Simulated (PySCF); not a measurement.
C₇H₁₃O, doublet, geometry from GFN2-xTB; PBE0/STO-3G (PySCF).

Starting point, a job that works:

PySCF was given this input:
```python
from pyscf import gto, scf, dft

mol = gto.M(
    atom='''
C     3.380275   -0.335831   -0.680434
C     2.168568    0.573666   -0.522580
C     1.157056   -0.008504    0.461565
C    -0.044975    0.828469    0.641203
C    -1.230011    0.283699    1.322973
C    -1.771085   -0.392653    0.064578
C    -2.750381    0.436844   -0.725886
O    -1.391843   -1.493195   -0.281550
H     4.087486    0.087686   -1.389687
H     3.074785   -1.314824   -1.042667
H     3.887664   -0.466241    0.273221
H     2.492681    1.556172   -0.171003
H     1.687195    0.708184   -1.493604
H     1.645501   -0.176962    1.431558
H     0.834134   -1.004166    0.116838
H    -0.127438    1.759956    0.106681
H    -1.911080    1.037686    1.709351
H    -0.975379   -0.456076    2.079706
H    -2.823545    0.058521   -1.742632
H    -2.463329    1.484247   -0.738371
H    -3.730618    0.357232   -0.255505
''',
    basis='sto-3g',
    charge=0,
    spin=1,
    verbose=4,
)

mf = dft.UKS(mol)
mf.xc = 'pbe0'
mf.kernel()
mf.analyze()
```

It converges to -345.01103 Eh.

Edit:
```diff
     atom='''
-C     3.380275   -0.335831   -0.680434
-C     2.168568    0.573666   -0.522580
-C     1.157056   -0.008504    0.461565
-C    -0.044975    0.828469    0.641203
-C    -1.230011    0.283699    1.322973
-C    -1.771085   -0.392653    0.064578
-C    -2.750381    0.436844   -0.725886
-O    -1.391843   -1.493195   -0.281550
-H     4.087486    0.087686   -1.389687
-H     3.074785   -1.314824   -1.042667
-H     3.887664   -0.466241    0.273221
-H     2.492681    1.556172   -0.171003
-H     1.687195    0.708184   -1.493604
-H     1.645501   -0.176962    1.431558
-H     0.834134   -1.004166    0.116838
-H    -0.127438    1.759956    0.106681
-H    -1.911080    1.037686    1.709351
-H    -0.975379   -0.456076    2.079706
-H    -2.823545    0.058521   -1.742632
-H    -2.463329    1.484247   -0.738371
-H    -3.730618    0.357232   -0.255505
+C     6.38779309   -0.63462805   -1.28583343
+C     4.09799915    1.08407206   -0.98753382
+C     2.18651916   -0.01606951    0.87223206
+C    -0.08498977    1.56557885    1.21169832
+C    -2.32438303    0.53611281    2.50005690
+C    -3.34686603   -0.74200605    0.12203390
+C    -5.19746656    0.82551537   -1.37172528
+O    -2.63020119   -2.82172924   -0.53205258
+H     7.72422840    0.16570200   -2.62612858
+H     5.81050067   -2.48465773   -1.97035588
+H     7.34661996   -0.88106695    0.51631320
+H     4.71048509    2.94073903   -0.32314895
+H     3.18833560    1.33827413   -2.82250161
+H     3.10954670   -0.33440917    2.70525259
+H     1.57628566   -1.89759844    0.22079150
+H    -0.24082199    3.32583453    0.20159812
+H    -3.61141752    1.96094208    3.23020605
+H    -1.84319893   -0.86185809    3.93007444
+H    -5.33572594    0.11058825   -3.29309731
+H    -4.65501760    2.80482095   -1.39531946
+H    -7.04984650    0.67507076   -0.48283542
 ''',
```

**Question.** What happens when this is run?

**Answer.** Coordinates in bohr were typed where the program reads ångström. The run doesn't converge: `SCF not converged.`.

Edit:
```diff
     charge=0,
-    spin=1,
 )
```

**Question.** What does the program do after this edit?

**Answer.** spin was left out for an open shell. The program stops before any SCF cycle: `RuntimeError: Electron number 63 and spin 0 are not consistent`.

Edit:
```diff
     atom='''
-C     3.380275   -0.335831   -0.680434
-C     2.168568    0.573666   -0.522580
-C     1.157056   -0.008504    0.461565
-C    -0.044975    0.828469    0.641203
-C    -1.230011    0.283699    1.322973
-C    -1.771085   -0.392653    0.064578
-C    -2.750381    0.436844   -0.725886
-O    -1.391843   -1.493195   -0.281550
-H     4.087486    0.087686   -1.389687
-H     3.074785   -1.314824   -1.042667
-H     3.887664   -0.466241    0.273221
-H     2.492681    1.556172   -0.171003
-H     1.687195    0.708184   -1.493604
-H     1.645501   -0.176962    1.431558
-H     0.834134   -1.004166    0.116838
-H    -0.127438    1.759956    0.106681
-H    -1.911080    1.037686    1.709351
-H    -0.975379   -0.456076    2.079706
-H    -2.823545    0.058521   -1.742632
-H    -2.463329    1.484247   -0.738371
-H    -3.730618    0.357232   -0.255505
+C     3.38027453   -0.33583070   -0.68043375
+C     2.16856776    0.57366623   -0.52258039
+C     1.15705611   -0.00850362    0.46156533
+C    -0.04497465    0.82846865    0.64120314
+C    -1,23001053    0.28369868    1.32297314
+C    -1.77108523   -0.39265269    0.06457756
+C    -2.75038086    0.43684392   -0.72588576
+O    -1.39184253   -1.49319481   -0.28155010
+H     4.08748564    0.08768572   -1.38968740
+H     3.07478454   -1.31482425   -1.04266743
+H     3.88766386   -0.46624055    0.27322118
+H     2.49268136    1.55617208   -0.17100306
+H     1.68719454    0.70818417   -1.49360353
+H     1.64550125   -0.17696171    1.43155802
+H     0.83413445   -1.00416585    0.11683783
+H    -0.12743751    1.75995584    0.10668113
+H    -1.91107985    1.03768586    1.70935143
+H    -0.97537887   -0.45607566    2.07970583
+H    -2.82354457    0.05852078   -1.74263205
+H    -2.46332923    1.48424733   -0.73837126
+H    -3.73061811    0.35723206   -0.25550550
 ''',
```

**Question.** Predict the outcome of the edited job.

**Answer.** A coordinate of atom 5 has a decimal comma. The run ends without an error, but with the wrong result: -344.30018 Eh against -345.01103 Eh for the correct input (446.1 kcal/mol). Signs: nuclear repulsion 298.72 Eh in place of 374.30 Eh; <S^2> 2.60 in place of 0.77.

Edit:
```diff
 mf.xc = 'pbe0'
+mf.disp = 'd3-bj'
 mf.kernel()
```

**Question.** What does the program do after this edit?

**Answer.** The dispersion key is misspelt. The program stops before any SCF cycle: `ValueError: Unknown dispersion version d3-bj.`.
